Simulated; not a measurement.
Results of a calculation; reference values are marked as such.
How relativity changes the ionisation of the radon ion Rn+ ([Hg] 6p5) to Rn2+ ([Hg] 6p4). Spin-unpolarised spherical Kohn-Sham, PBEsol, point nucleus unless stated (finite: rms radius 5.6915 fm), a radial shooting solver on a logarithmic mesh with Libxc functionals. A level marked "c x" has the speed of light scaled by that factor and shares open shells by 2j + 1; other Dirac levels either fill j = l - 1/2 first or share by 2j + 1.

| level | E(Rn+) (hartree) | E(Rn2+) (hartree) | IE (eV) | HOMO | <r> HOMO (bohr) |
|---|---|---|---|---|---|
| non-rel. | -21865.3240 | -21864.5790 | 20.274 | 6p | 2.401 |
| scalar-rel. | -23550.1106 | -23549.3598 | 20.431 | 6p | 2.343 |
| scalar-rel., finite nucleus | -23540.9085 | -23540.1576 | 20.434 | 6p | 2.343 |
| Dirac, 2j+1 shares | -23614.8035 | -23614.0427 | 20.703 | 6p3/2 | 2.431 |
| Dirac, low j first | -23614.8522 | -23614.1504 | 19.096 | 6p3/2 | 2.437 |
| Dirac, 2j+1 shares, finite nucleus | -23605.4600 | -23604.6991 | 20.706 | 6p3/2 | 2.431 |
| Dirac, c x 0.85 | -24573.9320 | -24573.1573 | 21.081 | 6p3/2 | 2.455 |
| Dirac, c x 1.25 | -22891.0698 | -22890.3169 | 20.488 | 6p3/2 | 2.417 |
| Dirac, c x 1.5 | -22548.0367 | -22547.2868 | 20.406 | 6p3/2 | 2.411 |

NIST Atomic Spectra Database: 19.0 eV (theoretical). The relativistic part of the total energy of Rn+ is -1740 hartree (Dirac, 2j+1 shares, finite nucleus), 8 % of the non-relativistic value. Spin polarisation and multiplet splitting of open shells are left out at every level.

Beside tabulated values, note that relativity, absent from the non-relativistic runs, is large for the heavy elements, and spin-unpolarised runs miss the spin-polarisation part of the exchange energy of open shells, and scalar-relativistic runs lack spin-orbit coupling.

Time and hardware: 18 timed runs behind this needed 0.14 to 0.22 s of wall time each (median 0.21 s), on one thread (processor not recorded).
